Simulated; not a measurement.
Reactions of `N#C[Si](F)(F)C#N`.

Computed with an electronic-structure code on PBE0-D4/def2-TZVP structures; ΔE is electronic, products minus reactants. CBS: MP2 limit from def2 TZ/QZ plus the TZ coupled-cluster correction, frozen cores. This one scheme is used for every species. DFT in def2-TZVPP. For Ge outer-core shells are correlated without core-valence functions, which leaves a few kJ/mol of doubt a bond. Scalar relativity is left out up to krypton. One conformer a species, not always the lowest.

```json
{"reaction": "`N#C[Si](F)(F)C#N` + `N#C[SiH3]` → `N#C[SiH2]C#N` + `N#C[SiH](F)F`", "CCSD(T)/CBS(def2) (kJ/mol)": "?"}
{"reaction": "`N#C[Si](F)(F)C#N` + `[CH3][Ge]([F])([F])[Cl]` → `N#C[Si](F)(F)Cl` + `[CH3][Ge]([F])([F])[C]#N`", "CCSD(T)/CBS(def2) (kJ/mol)": "-11"}
{"reaction": "`N#C[Si](F)(F)C#N` + `COCF` → `N#C[SiH](F)F` + `N#CCOCF`", "CCSD(T)/CBS(def2) (kJ/mol)": "45"}
{"reaction": "`N#C[Si](F)(F)C#N` + `C[SiH2]N[SiH3]` → `C[Si](F)(F)C#N` + `N#C[SiH2]N[SiH3]`", "CCSD(T)/CBS(def2) (kJ/mol)": "?"}
{"reaction": "`N#C[Si](F)(F)C#N` + silanol → `N#CO[SiH3]` + `N#C[SiH](F)F`", "CCSD(T)/CBS(def2) (kJ/mol)": "103"}
{"reaction": "`N#C[Si](F)(F)C#N` + `OCF` → `N#COCF` + `N#C[SiH](F)F`", "CCSD(T)/CBS(def2) (kJ/mol)": "119"}
{"reaction": "`N#C[Si](F)(F)C#N` + `C#N` → `N#C[Si](F)(C#N)C#N` + H–F", "CCSD(T)/CBS(def2) (kJ/mol)": "127"}
{"reaction": "`N#C[Si](F)(F)C#N` + CH₃SH → `CSC#N` + `N#C[SiH](F)F`", "CCSD(T)/CBS(def2) (kJ/mol)": "43"}
```

Question: Fill in the missing values. (Best estimate.)

Answer: Computed: `N#C[Si](F)(F)C#N` + `N#C[SiH3]` → `N#C[SiH2]C#N` + `N#C[SiH](F)F`: -6.4 kJ/mol; `N#C[Si](F)(F)C#N` + `C[SiH2]N[SiH3]` → `C[Si](F)(F)C#N` + `N#C[SiH2]N[SiH3]`: -48.4 kJ/mol.

Largest T1 diagnostic: 0.014, for `N#C[Si](F)(C#N)C#N`.

Wall-clock times of runs on species here (2 to 13 atoms): PBE0-D4/def2-TZVPP single point (21 runs), 0.15 to 16 s each; PBE0-D4/def2-TZVP vibrational analysis (19 runs), 1.2 s to 3.9 min each. They ran on 2 to 4 threads of various AMD EPYC, Arm Neoverse and Intel Xeon processors (where recorded). Some hosts were shared, so the times are rough. The program was a development build.
